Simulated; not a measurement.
Species: GeHSCl, charge 0, singlet. GeHSCl (SMILES [SH][Ge][Cl]).
B3LYP-D3(BJ)/def2-TZVP minimum from the program:
```
Ge
Cl 1 2.2139
S 1 2.2534 2 96.09
H 3 1.3465 1 93.13 2 -180.00
```
Charge 0, spin multiplicity 1.

Total energies in hartree. Open shells are spin-unrestricted; no spin-orbit coupling. Cores are frozen in correlated methods (noble-gas shells, and filled d and f shells in the p block). No relativity. Where a partner has so few electrons that a lower coupled-cluster level is exact, that level stands in.

```csv
species,HF/def2-TZVPP,CCSD(T)/def2-TZVPP,HF/def2-QZVPP,CCSD(T)/def2-QZVPP,CCSDT(Q)/def2-TZVPP
1: GeHSCl (SMILES [SH][Ge][Cl]),-2933.07863,-2933.60095,-2933.14468,-2933.70872,-2933.60384
2: Ge (triplet),-2075.32100,-2075.38759,-2075.36298,-2075.43218,-2075.38813
3: Cl (doublet),-459.47685,-459.66464,-459.48954,-459.69535,-459.66548
4: S (triplet),-397.50200,-397.64674,-397.51300,-397.66869,-397.64766
5: H (doublet),-0.49981,-0.49981,-0.49998,-0.49998,-0.49981
```

**Question.** Work out the atomisation energy (electronic, to ground-state atoms) in kcal/mol: take Hartree-Fock from def2-QZVPP, extrapolate the CCSD(T) correlation energy as X^-3 (X = 3, 4), and add CCSDT(Q) - CCSD(T) in def2-TZVPP. 1 hartree = 627.51 kcal/mol.

**Answer.** 
Species 1: correlation (64·(-0.56404) - 27·(-0.52232))/37 = -0.59448; step -0.00289; E1 = -2933.14468 + (-0.59448) + (-0.00289) = -2933.74205
Species 2: correlation (64·(-0.06920) - 27·(-0.06659))/37 = -0.07110; step -0.00054; E2 = -2075.36298 + (-0.07110) + (-0.00054) = -2075.43462
Species 3: correlation (64·(-0.20581) - 27·(-0.18779))/37 = -0.21896; step -0.00084; E3 = -459.48954 + (-0.21896) + (-0.00084) = -459.70934
Species 4: correlation (64·(-0.15569) - 27·(-0.14474))/37 = -0.16368; step -0.00092; E4 = -397.51300 + (-0.16368) + (-0.00092) = -397.67760
Species 5: correlation (64·(0.00000) - 27·(0.00000))/37 = 0.00000; step +0.00000; E5 = -0.49998 + (0.00000) + (+0.00000) = -0.49998
-1·E1 +1·E2 +1·E3 +1·E4 +1·E5 = 0.42051 hartree = 263.9 kcal/mol.
